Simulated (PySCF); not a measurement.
PySCF input (HF/def2-TZVPD):

```python
from pyscf import gto, scf, dft

mol = gto.M(
    atom='''
    B     0.62682402    0.11216983    0.51328643
    N    -0.55385198   -0.02865833   -0.18505523
    H     1.60840647   -0.18876584   -0.13186774
    H    -0.86556266   -0.17147495   -1.13917776
    ''',
    basis='def2-tzvpd',
    charge=0,
    spin=2,
    verbose=4,
)

mf = scf.UHF(mol).density_fit(auxbasis='def2-universal-jkfit')
mf.conv_tol = 1e-9
mf.max_cycle = 100
mf.max_memory = 1500
mf.kernel()
if not mf.converged:
    mf = mf.newton()
    mf.kernel(mf.make_rdm1())
for _ in range(2):
    mo, _, stable, _ = mf.stability(return_status=True)
    if stable:
        break
    mf.kernel(mf.make_rdm1(mo, mf.mo_occ))
mf.analyze()
```

End of the output:

```
Extra cycle  E= -80.2207218462077  delta_E= -3e-11  |g|= 2.73e-06  |ddm|= 8.22e-06
converged SCF energy = -80.2207218462077  <S^2> = 2.0099466  2S+1 = 3.0066237
uhf_internal: lowest eigs of H = [0.03847341 0.24485913 0.30537601]
<class 'pyscf.df.df_jk.DFUHF'> wavefunction is stable in the internal stability analysis
**** SCF Summaries ****
Total Energy =                         -80.220721846207695
Nuclear Repulsion Energy =              22.351853129918016
One-electron Energy =                 -152.001544707881266
Two-electron Energy =                   49.428969731755565
Two-electron Coulomb Energy =           60.630058619322234
DFT Exchange-Correlation Energy =      -11.201088887566669
HOMO-LUMO gap [eV] =                     9.953639256522035
**** MO energy ****
                             alpha | beta                alpha | beta
MO #1   energy= -15.6115291742566  | -15.5783515446632  occ= 1 | 1
MO #2   energy= -7.63850582530468  | -7.61864060744603  occ= 1 | 1
MO #3   energy= -1.19115848528638  | -1.0659114121843   occ= 1 | 1
MO #4   energy= -0.758656024917078 | -0.710362827746238 occ= 1 | 1
MO #5   energy= -0.635236831946351 | -0.539874369061542 occ= 1 | 1
MO #6   energy= -0.534679064168506 | -0.435669756198013 occ= 1 | 1
MO #7   energy= -0.480982894751863 | 0.0217405382774309 occ= 1 | 0
MO #8   energy= -0.344048960618592 | 0.0669919523423221 occ= 1 | 0
MO #9   energy= 0.0565636102381273 | 0.101459318043553  occ= 0 | 0
MO #10  energy= 0.097251481994149  | 0.119217171876036  occ= 0 | 0
MO #11  energy= 0.0984430711571833 | 0.126504749236902  occ= 0 | 0
MO #12  energy= 0.143726587630523  | 0.157838599185292  occ= 0 | 0
MO #13  energy= 0.16297954801826   | 0.176783048780523  occ= 0 | 0
MO #14  energy= 0.175039821247558  | 0.181198290030613  occ= 0 | 0
MO #15  energy= 0.179708349329213  | 0.186865830314436  occ= 0 | 0
MO #16  energy= 0.186981990280274  | 0.196674463827623  occ= 0 | 0
MO #17  energy= 0.19349095651903   | 0.22448274344509   occ= 0 | 0
MO #18  energy= 0.248476276530636  | 0.256783582489908  occ= 0 | 0
MO #19  energy= 0.255782783571064  | 0.259923705293862  occ= 0 | 0
MO #20  energy= 0.257947913698579  | 0.269642739783342  occ= 0 | 0
MO #21  energy= 0.272873473665666  | 0.312216637789877  occ= 0 | 0
MO #22  energy= 0.29856158204298   | 0.316828603892775  occ= 0 | 0
MO #23  energy= 0.314646269348231  | 0.334618245368324  occ= 0 | 0
MO #24  energy= 0.357310084770951  | 0.371726076815721  occ= 0 | 0
MO #25  energy= 0.366326809983961  | 0.383980657814899  occ= 0 | 0
MO #26  energy= 0.385950462543459  | 0.397527163919124  occ= 0 | 0
MO #27  energy= 0.389753497295249  | 0.398887490645039  occ= 0 | 0
MO #28  energy= 0.460749606854266  | 0.475005331836723  occ= 0 | 0
MO #29  energy= 0.462622531181012  | 0.480168884925777  occ= 0 | 0
MO #30  energy= 0.5269387669348    | 0.541773082430025  occ= 0 | 0
MO #31  energy= 0.540827468161714  | 0.567134960686685  occ= 0 | 0
MO #32  energy= 0.572094661826368  | 0.603082446769007  occ= 0 | 0
MO #33  energy= 0.600105365081676  | 0.609089437388896  occ= 0 | 0
MO #34  energy= 0.619059863323107  | 0.645992895679326  occ= 0 | 0
MO #35  energy= 0.661761659043391  | 0.696492245091408  occ= 0 | 0
MO #36  energy= 0.686500011582469  | 0.724713826174499  occ= 0 | 0
MO #37  energy= 0.713572375621409  | 0.745096980157607  occ= 0 | 0
MO #38  energy= 0.731065206749571  | 0.764397210244789  occ= 0 | 0
MO #39  energy= 0.784172021316492  | 0.841027698169104  occ= 0 | 0
MO #40  energy= 0.823290574057415  | 0.849151424095195  occ= 0 | 0
MO #41  energy= 0.833025062768683  | 0.857475855193713  occ= 0 | 0
MO #42  energy= 0.929527514867742  | 0.949271862988814  occ= 0 | 0
MO #43  energy= 0.976905469075875  | 1.01142104451494   occ= 0 | 0
MO #44  energy= 1.01568634165339   | 1.02714804117941   occ= 0 | 0
MO #45  energy= 1.05672034651473   | 1.08737385611743   occ= 0 | 0
MO #46  energy= 1.15315407669099   | 1.19813073154559   occ= 0 | 0
MO #47  energy= 1.30612754302818   | 1.31741797274848   occ= 0 | 0
MO #48  energy= 1.37359692220726   | 1.41266419649431   occ= 0 | 0
MO #49  energy= 1.46998468794708   | 1.51890903918299   occ= 0 | 0
MO #50  energy= 1.51828959000349   | 1.55103650065568   occ= 0 | 0
MO #51  energy= 1.53779004783742   | 1.56146826919499   occ= 0 | 0
MO #52  energy= 1.54799858751978   | 1.58703763492816   occ= 0 | 0
MO #53  energy= 1.63765622656185   | 1.69313533221254   occ= 0 | 0
MO #54  energy= 1.81377467732492   | 1.83340163385576   occ= 0 | 0
MO #55  energy= 1.83448172127119   | 1.85928670694956   occ= 0 | 0
MO #56  energy= 1.94205931660687   | 1.96485792040745   occ= 0 | 0
MO #57  energy= 2.00579273020248   | 2.0316784940037    occ= 0 | 0
MO #58  energy= 2.09466290566306   | 2.12799488177406   occ= 0 | 0
MO #59  energy= 2.17095965748273   | 2.207458348184     occ= 0 | 0
MO #60  energy= 2.18016362782099   | 2.21204485138411   occ= 0 | 0
MO #61  energy= 2.19385939924135   | 2.2157549307154    occ= 0 | 0
MO #62  energy= 2.23506579953189   | 2.25793926236872   occ= 0 | 0
MO #63  energy= 2.25564764219067   | 2.28763597798166   occ= 0 | 0
MO #64  energy= 2.288419693431     | 2.33805726002394   occ= 0 | 0
MO #65  energy= 2.3571237623648    | 2.38221622239633   occ= 0 | 0
MO #66  energy= 2.48744858530586   | 2.52468100319704   occ= 0 | 0
MO #67  energy= 2.50981186297559   | 2.56802549785147   occ= 0 | 0
MO #68  energy= 2.5643567129452    | 2.58674188132039   occ= 0 | 0
MO #69  energy= 2.64927143425337   | 2.66398065595343   occ= 0 | 0
MO #70  energy= 2.78255065066904   | 2.81896339794986   occ= 0 | 0
MO #71  energy= 2.85630113757218   | 2.87801109361877   occ= 0 | 0
MO #72  energy= 2.94687764986727   | 2.98659589430615   occ= 0 | 0
MO #73  energy= 3.01417881923874   | 3.04007588434668   occ= 0 | 0
MO #74  energy= 3.08419995626502   | 3.10180912192292   occ= 0 | 0
MO #75  energy= 3.35209026688204   | 3.36754394647872   occ= 0 | 0
MO #76  energy= 3.4945481190133    | 3.51433900529943   occ= 0 | 0
MO #77  energy= 3.53597937363068   | 3.56243510879373   occ= 0 | 0
MO #78  energy= 3.77426282302719   | 3.78784293799616   occ= 0 | 0
MO #79  energy= 4.28500382071865   | 4.33400527482552   occ= 0 | 0
MO #80  energy= 4.32548466855534   | 4.37494079047719   occ= 0 | 0
MO #81  energy= 4.69607115084514   | 4.72538119907727   occ= 0 | 0
MO #82  energy= 4.89817522856154   | 4.9417219031741    occ= 0 | 0
MO #83  energy= 4.98190700394675   | 5.01928976043069   occ= 0 | 0
MO #84  energy= 5.07714821663233   | 5.1305560118607    occ= 0 | 0
MO #85  energy= 5.0954267572254    | 5.15897309543728   occ= 0 | 0
MO #86  energy= 5.26494179046955   | 5.29948077900696   occ= 0 | 0
MO #87  energy= 5.2892313480331    | 5.32060307134844   occ= 0 | 0
MO #88  energy= 5.34100146473502   | 5.40608341471547   occ= 0 | 0
MO #89  energy= 5.57607109134243   | 5.6122561447348    occ= 0 | 0
MO #90  energy= 6.02325748175455   | 6.04424019572278   occ= 0 | 0
MO #91  energy= 15.1367801152837   | 15.1569417575446   occ= 0 | 0
MO #92  energy= 33.2594886236524   | 33.2809438994106   occ= 0 | 0

To work with the spin densities directly, `use mulliken_meta_spin()` only printing them here.

 ** Mulliken spin pop alpha/beta on meta-lowdin orthogonal AOs **
 ** Mulliken Spin Density (per AO)  **
spin_pop of  0 B 1s        0.00004
spin_pop of  0 B 2s        0.27943
spin_pop of  0 B 3s        0.00294
spin_pop of  0 B 4s        0.00001
spin_pop of  0 B 5s        0.00003
spin_pop of  0 B 6s        0.00001
spin_pop of  0 B 2px      -0.00784
[...]
```
